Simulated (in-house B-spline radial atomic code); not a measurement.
Ac²⁺. Computed with a B-spline radial atomic code. Model: all-electron spherical atom, spin shells full or empty, radial basis limit, no spin-orbit coupling, Breit or QED, empty-state partial waves extrapolated as (l+1/2)^-4, RPA, G0W0 and static COHSEX of the highest shell as one setting changes (uncorrelated shells keep exact exchange).

In a row where one electron alone is correlated, RPA and GW hold only self-correlation.

Without the two-electron picture change, core correlation of heavy ions comes too large.

Given: element Ac; charge 2; filled core Rn; hamiltonian one-electron scalar X2C; mean-field start Hartree-Fock; highest l of empty states 9; nuclear rms radius 5.6697 fm; highest mean-field shell 7s up.

Shell: 7s 1 0 (electrons up and down).

```tsv
lowest nl shells left uncorrelated	RPA correlation energy (hartree)	G0W0 level (eV)	G0W0 minus most complete (meV)	COHSEX level (eV)
0	-7.3981	-17.751	0	-18.582
1	-7.1256	-17.751	0	-18.582
2	-6.9057	-17.751	-0.2	-18.583
3	-6.2724	-17.751	0.1	-18.582
4	-6.073	-17.752	-0.9	-18.585
5	-5.4536	-17.752	-0.6	-18.584
6	-4.4155	-17.749	1.8	-18.58
7	-4.2349	-17.754	-2.7	-18.59
8	-3.6912	-17.754	-2.5	-18.591
9	-2.7576	-17.747	4.4	-18.58
10	?	?	?	?
11	-1.3108	-17.726	24.8	-18.552
12	-0.9383	-17.712	38.8	-18.53
13	-0.28114	-17.587	164.3	-18.352
14	?	?	?	?
15	-0.0092968	-17.084	667.2	-17.602
```

What follows for lowest nl shells left uncorrelated = 10?

RPA correlation energy -1.4332 hartree; G0W0 level -17.722 eV; G0W0 minus most complete 29.5 meV; COHSEX level -18.541 eV.

What follows for lowest nl shells left uncorrelated = 14?

RPA correlation energy -0.20096 hartree; G0W0 level -17.567 eV; G0W0 minus most complete 184 meV; COHSEX level -18.324 eV.

Cost: 16 timed runs behind this took 2.5 to 26 s of wall time each (median 14 s), on one thread of Arm Neoverse N1. The hosts were shared with other jobs.
